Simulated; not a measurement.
Results of a calculation; reference values are marked as such.
All-electron atom: Sg in [Rn] 5f14 6d4 7p2 (not the ground configuration).

Code: a radial shooting solver on a logarithmic mesh with Libxc functionals. Model: scalar-relativistic Kohn-Sham, PBE, spin-unpolarised, spherical densities, finite nucleus; Fermi nuclear charge, rms radius 5.97 fm (estimated from 0.836 A^(1/3) + 0.57 fm).

Energy parts (eV):
total: -1100807.94
kinetic: 1394539.34
electron-nucleus: -2877562.89
Hartree: 398923.73
exchange-correlation: -16708.12

Orbitals (lengths in bohr, moments of r in powers of bohr; r(max) is where P^2 peaks; r(90%) holds 90 % of the orbital's charge):
\begin{tabular}{lrrrrr}
orbital & occ. & eigenvalue (eV) & r(90%) & <r> & r(max) \\ \hline
1s & 2 & -165704.4 & 0.0205 & 0.01087 & 0.006076 \\
2s & 2 & -32848.46 & 0.0718 & 0.04558 & 0.03813 \\
2p & 6 & -25606.13 & 0.0734 & 0.04466 & 0.03432 \\
3s & 2 & -8662.016 & 0.174 & 0.1184 & 0.1094 \\
3p & 6 & -6711.759 & 0.189 & 0.1263 & 0.1161 \\
3d & 10 & -5383.561 & 0.179 & 0.1159 & 0.09577 \\
4s & 2 & -2392.075 & 0.362 & 0.2530 & 0.2424 \\
4p & 6 & -1759.243 & 0.403 & 0.2796 & 0.2667 \\
4d & 10 & -1253.057 & 0.425 & 0.2886 & 0.2692 \\
4f & 14 & -761.6036 & 0.421 & 0.2762 & 0.2283 \\
5s & 2 & -582.5583 & 0.712 & 0.5059 & 0.4875 \\
5p & 6 & -375.8280 & 0.821 & 0.5794 & 0.5516 \\
5d & 10 & -197.0525 & 0.957 & 0.6615 & 0.6104 \\
5f & 14 & -33.4885 & 1.33 & 0.8621 & 0.7031 \\
6s & 2 & -94.3070 & 1.53 & 1.081 & 0.9979 \\
6p & 6 & -44.0710 & 1.97 & 1.367 & 1.218 \\
6d & 4 & -6.7582 & 3.44 & 2.214 & 1.708 \\
7p & 2 & -2.7532 & 6.66 & 4.445 & 3.673 \\
\end{tabular}

The highest occupied level is 7p at -2.753 eV. Summed over all electrons, <r^2> = 107.0 bohr^2, which gives a Langevin (diamagnetic) susceptibility term of -84.8 x 10^-6 cm^3/mol. The density falls to 0.001 e/bohr^3 at r = 5.39 bohr. The electron density at the nucleus is 2.341e+07 e/bohr^3 (large components only).

The run behind this took 0.2 s on one thread (processor not recorded).
